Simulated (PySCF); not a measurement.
## Checking a proposed structure

A compound C7H11OP gives the data below (simulated from a calculation) and was assigned the structure `Cc1oc(C(C)C)cp1`.

¹³C{¹H} NMR (computed): δ 210.3 (C), 136.6 (CH, 2C), 47.0 (CH2), 37.9 (CH2, 2C), 32.2 (CH3).

¹H NMR (600 MHz, computed): δ 6.07 (m, 2H), 2.60 (m, 4H), 2.36 (m, 2H), 2.32 (s, 3H).

- shieldings: GIAO PBE0/pcSseg-1
- GFN2-xTB structure
- run in PySCF 2.14.0 with density-fitted response routines
- rapidly exchanging positions averaged, no solvent model, one conformer, no relativistic terms

Referencing at the same level of theory: ¹H (σref 31.72) and ¹³C (σref 186.93) vs TMS.

Question: Compare with the shifts computed for the proposed structure, pairing carbons in order of shift.

Answer: Atoms are numbered as in `[CH3:1][c:2]1[o:3][c:4]([CH:5]([CH3:6])[CH3:7])[cH:8][p:9]1`; H(Xn) means a hydrogen on atom n.

| atom | computed for proposal | given list | difference |
| --- | --- | --- | --- |
| C2 | 201.4 | 210.3 | -8.9 |
| C4 | 176.3 | 136.6 | +39.7 |
| C8 | 122.7 | 136.6 | -13.9 |
| C5 | 34.3 | 47.0 | -12.7 |
| C6 | 26.7 | 37.9 | -11.2 |
| C7 | 26.7 | 37.9 | -11.2 |
| C1 | 21.6 | 32.2 | -10.6 |

The rms difference is 18.4 ppm and the largest +39.7 ppm at C4 (substituted aromatic carbon next to the ring oxygen). The proposal also would give 6 carbon signals, not 5. The carbon types in order of shift don't match either: C, C, CH, CH, CH3, CH3, CH3 for the proposal against C, CH, CH, CH2, CH2, CH2, CH3 in the data. The proposal doesn't fit.

Question: Which isomer fits?

Answer: `CC(=O)CP1CC=CC1`.

- δC 210.3: ketone carbonyl carbon; low-lying n→π* states of the double bond to the heteroatom give a large paramagnetic term (-273 ppm).
- δC 136.6: alkene CH; the olefinic region.
- δC 32.2: methyl carbon α to a carbonyl; α to the electron-withdrawing carbonyl group.
- δH 2.60: hydrogen on an allylic sp3 CH2 bonded to P; allylic position.

Other isomers checked: Cc1pcoc1C(C)C (rms 19.7 ppm); COc1cc(C)[pH]c1C (rms 35.0 ppm).

The data come from this structure; uniqueness wasn't tested.

Splittings by ³¹P in the carbon and heteronuclear signals aren't shown, as no couplings were computed. Shifts are as computed. Against solution values, carbons near 30 ppm lie about +3 ppm off and those near 130 ppm about +5 ppm. Of 1211 compounds with measured shifts, 218 miss one by over three times the rms of a fit or turn the order of signals round; such compounds aren't used in these exercises. No couplings were computed; multiplicities are counted from neighbouring protons, with m where these are inequivalent, close in shift, in a saturated or five-membered ring or joined by F or P, and br s for small geminal =CH2 splittings.

Run times: 4 timed runs behind this (PBE0/pcSseg-1 NMR shielding; inputs of 20 atoms) took 35 s to 2 min of wall time each, on one thread of Arm Neoverse V2 (where recorded). Some hosts were shared with other jobs.
